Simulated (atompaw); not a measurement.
**Building the PAW (atompaw) potential for gold (Au) (PBEsol, scalar-relativistic).**

gold (Au), PAW, made with atompaw 4.2.0.5 (PBEsol, scalar-relativistic). Core [Kr] 4d10 4f14, reference 5s2 5p6 5d10 6s0.75 6p0 (charge +0.25). Waves: 5s (bound): rc 1.50 bohr; 6s (bound): rc 1.70 bohr; 5p (bound): rc 1.45 bohr; 6p (bound, empty): rc 1.70 bohr; 5d (bound): rc 0.55 bohr; 5d channel at -0.15 Ry: rc 0.55 bohr. Local part: bessel scheme, radius 1.40 bohr. Core correction: smooth core density matched at 1.45 bohr. Augmentation charge: sinc compensation charge, radius 1.40 bohr; PAW radius 1.70 bohr; waves and projectors: custom rrkj gramschmidtortho.

Does the generator finish with these settings?

No. atompaw 4.2.0.5 stopped with "atompaw: The overlap operator has at least one negative eigenvalue!": the overlap operator built from these waves and projectors is not positive definite. The 5d radius of 0.55 bohr lies inside the outermost node of the all-electron wave at 0.56 bohr.

The atompaw run behind this lasted 7.6 s of wall time on one thread (processor not recorded).
